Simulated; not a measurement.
Program: an electronic-structure code.

input.yaml

```yaml
crystal:
  periodic: [false, false, false]
  atoms:
    - { symbol: W, position_ang: [0.181466, 0.370442, 0.097874] }
    - { symbol: Cl, position_ang: [0.854163, 0.157531, 2.273165] }
    - { symbol: H, position_ang: [1.465179, -0.722432, -0.084841] }
    - { symbol: Cl, position_ang: [-0.486424, 2.627136, 0.424996] }
    - { symbol: H, position_ang: [-1.353462, -0.28277, 0.21985] }
    - { symbol: H, position_ang: [0.075635, -1.332622, 0.075785] }
    - { symbol: O, position_ang: [0.278515, 0.447391, -1.734088] }
    - { symbol: H, position_ang: [0.734027, 0.197723, -2.54854] }
basis:
  gaussian: { orbitals: def2-SVP }
hamiltonian:
  xc: b3lyp
  dispersion: d4
neb:
  order_check: false
  images: 7
  f_tol: 0.05
  max_iterations: 8
  optimiser: cg
  climbing: true
  final_atoms:
    - { symbol: W, position_ang: [0.01179995, 0.82886303, -0.64572334] }
    - { symbol: Cl, position_ang: [0.76175584, -1.17626835, 2.6654257] }
    - { symbol: H, position_ang: [0.57751212, -0.78763752, 1.42699401] }
    - { symbol: Cl, position_ang: [-0.41936003, 2.66463586, 0.601446] }
    - { symbol: H, position_ang: [-0.98186889, -0.27669757, 0.13966885] }
    - { symbol: H, position_ang: [1.50762506, 0.40734749, -0.00430134] }
    - { symbol: O, position_ang: [0.15508687, -0.03243569, -2.25209081] }
    - { symbol: H, position_ang: [0.13654808, -0.16540825, -3.20721806] }
  initial_path: idpp
```

Launched with:

```bash
$ dft run input.yaml --threads 2 --pin off --max-ram 3072MiB --backend cpu --events-out ev --progress --plain --runs-dir out
```

**Question.** What happens when this is run?

**Answer.** The input was rejected before any iteration.

```
Error: YAML parse error: error: line 22 column 14: unknown variant `cg`, expected one of quadratic_models, fire, lbfgs
  --> <input>:22:14
   |
20 |   f_tol: 0.05
21 |   max_iterations: 8
22 |   optimiser: cg
   |              ^ unknown variant `cg`, expected one of quadratic_models, fire, lbfgs
23 |   climbing: true
24 |   final_atoms:
```

The B3LYP-D4/def2-SVP path search behind this (8 atoms in its input) lasted 0.05 s of wall time on 2 threads of Intel Xeon Platinum 8175M (Skylake/Cascade Lake). The host was shared, and the program was a development build.
